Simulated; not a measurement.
Correlation energies from several functionals, in hartree. Species: Rg [Rn] 5f14 6d10 7s1; Rb [Kr] 5s1; Rf3+ [Rn] 5f14 7s1; Zn [Ar] 3d10 4s2; Rn3+ [Hg] 6p3. Method: non-relativistic Kohn-Sham, r2SCAN, spin-polarised, spherical densities, point nucleus; meta-GGA in the generalised Kohn-Sham scheme; computed with a radial shooting solver on a logarithmic mesh with Libxc functionals. Every spin shell is full or empty, so the densities are truly spherical. Functionals are evaluated on that one density, not self-consistently.

PW92: Rg -12.087; Rb -3.3448; Rf3+ -11.073; Zn -2.6541; Rn3+ -8.8248
Wigner: Rg -6.0202; Rb -1.9271; Rf3+ -5.4867; Zn -1.5849; Rn3+ -4.4462
Chachiyo: Rg -11.968; Rb -3.2971; Rf3+ -10.965; Zn -2.6131; Rn3+ -8.7307
PBE: Rg -7.3524; Rb -1.8002; Rf3+ -6.6681; Zn -1.4030; Rn3+ -5.1975
PBEsol: Rg -8.1644; Rb -2.0558; Rf3+ -7.4164; Zn -1.6093; Rn3+ -5.8132
LYP: Rg -6.1978; Rb -1.7821; Rf3+ -5.6723; Zn -1.4307; Rn3+ -4.5510
P86: Rg -8.2142; Rb -2.0503; Rf3+ -7.4581; Zn -1.5972; Rn3+ -5.8404
PW91: Rg -7.8515; Rb -1.9521; Rf3+ -7.1336; Zn -1.5231; Rn3+ -5.5791
AM05: Rg -11.470; Rb -3.0925; Rf3+ -10.497; Zn -2.4430; Rn3+ -8.3301
OP (B88): Rg -6.1179; Rb -1.7201; Rf3+ -5.5966; Zn -1.3760; Rn3+ -4.4632
r2SCAN: Rg -7.3959; Rb -1.8112; Rf3+ -6.7304; Zn -1.4334; Rn3+ -5.2384
Tao-Mo: Rg -7.2239; Rb -1.7205; Rf3+ -6.5511; Zn -1.3381; Rn3+ -5.0842

Timing: 5 timed runs behind this took 0.18 to 0.42 s of wall time each (median 0.28 s), on one thread (processor not recorded).
